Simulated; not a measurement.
Polarisabilities and homonuclear dispersion coefficients (atomic units). Method: non-relativistic Kohn-Sham, PBE, spin-polarised, spherical densities, point nucleus; open shells are filled with parallel spins first (spin-orbit coupling, left out, can overturn this in heavy ions); computed with a radial shooting solver on a logarithmic mesh with Libxc functionals. Response by self-consistent Sternheimer equations with the Hartree and adiabatic LDA kernel. For heavy and open-shell atoms this level of theory can miss by tens of per cent. "Uncoupled" leaves out the induced potential. Quadrupole and octupole values are given only where no p, d or f shell is open. The Sternheimer factor gamma scales a distant field gradient at the nucleus by 1 - gamma.

species  configuration  alpha1 (bohr^3)  alpha1, uncoupled  alpha2 (bohr^5)  alpha3 (bohr^7)     C6      C8  Sternheimer gamma  recommended alpha1
Ba            [Xe] 6s2            285.5              570.0            12820           292800   5659  948600               76.9          272 +/- 10
Ac        [Rn] 6d1 7s2            260.1              538.6                -                -   5359       -                  -          203 +/- 12
Bk2+          [Rn] 5f9            9.981              20.95                -                -  80.50       -                  -                   -
He                [He]            1.593              1.732            3.417            17.69  1.744   19.88              0.429   1.38375 +/- 2e-05
Fe        [Ar] 3d6 4s2            61.29              111.5                -                -  547.7       -                  -            62 +/- 4

Recommended values: Schwerdtfeger and Nagle, table of static dipole polarisabilities (2023 update), measured or computed.

Beside tabulated values, note that relativity, absent from the non-relativistic runs, is large for the heavy elements.

Time and hardware: 5 timed runs behind this took 0.09 to 4 s of wall time each (median 1.9 s), on one thread (processor not recorded).
